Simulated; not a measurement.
Reactions of `FB(F)N[SiH3]`.

Computed with an electronic-structure code on PBE0-D4/def2-TZVP structures; ΔE is electronic, products minus reactants. CBS: MP2 limit from def2 TZ/QZ plus the TZ coupled-cluster correction, frozen cores. This one scheme is used for every species. Double bonds are as drawn, so ΔE can hold a change between cis and trans. For Se outer-core shells are correlated without core-valence functions, which leaves a few kJ/mol of doubt a bond. Scalar relativity is left out up to krypton. Each species was taken in one conformer, which may not be the lowest.

(1) Order these by ΔE at CCSD(T)/CBS, lowest first. (Estimate.)
A. `FB(F)N[SiH3]` + `B[Se]C` → `FBN[SiH3]` + `C[Se]BF`
B. `FB(F)N[SiH3]` + `CN[SiH2]Cl` → `CN([SiH3])[SiH2]Cl` + `NB(F)F`
C. `FB(F)N[SiH3]` + `B/C=C/O` → `FBN[SiH3]` + `B/C=C(/O)F`
D. `FB(F)N[SiH3]` + `C=O` → `O=CB(F)F` + `N[SiH3]`
E. `FB(F)N[SiH3]` + H₂ → `FBN[SiH3]` + H–F
F. `FB(F)N[SiH3]` + `CC(=O)O` → `CC(=O)OB(F)F` + `N[SiH3]`
G. `FB(F)N[SiH3]` → `NB(F)F` + `[SiH2]`
H. `FB(F)N[SiH3]` + `OB(Cl)Cl` → `[SiH3]OB(Cl)Cl` + `NB(F)F`

Largest T1 diagnostic: 0.015, for `C=O`.

Results:

(1) H (-45.0 kJ/mol), B (-8.4 kJ/mol), A (+18.5 kJ/mol), F (+27.1 kJ/mol), E (+115.3 kJ/mol), D (+130.7 kJ/mol), C (+198.8 kJ/mol), G (+279.5 kJ/mol).

Wall times of runs on species here (2 to 13 atoms): PBE0-D4/def2-TZVP relaxation (19 runs), 0.15 s to 2.1 min each; PBE0-D4/def2-TZVP vibrational analysis (18 runs), 0.15 s to 5.3 min each. They ran on 2 to 4 threads of various AMD EPYC, Arm Neoverse and Intel Xeon processors (where recorded). Some hosts were shared, and the program was a development build.
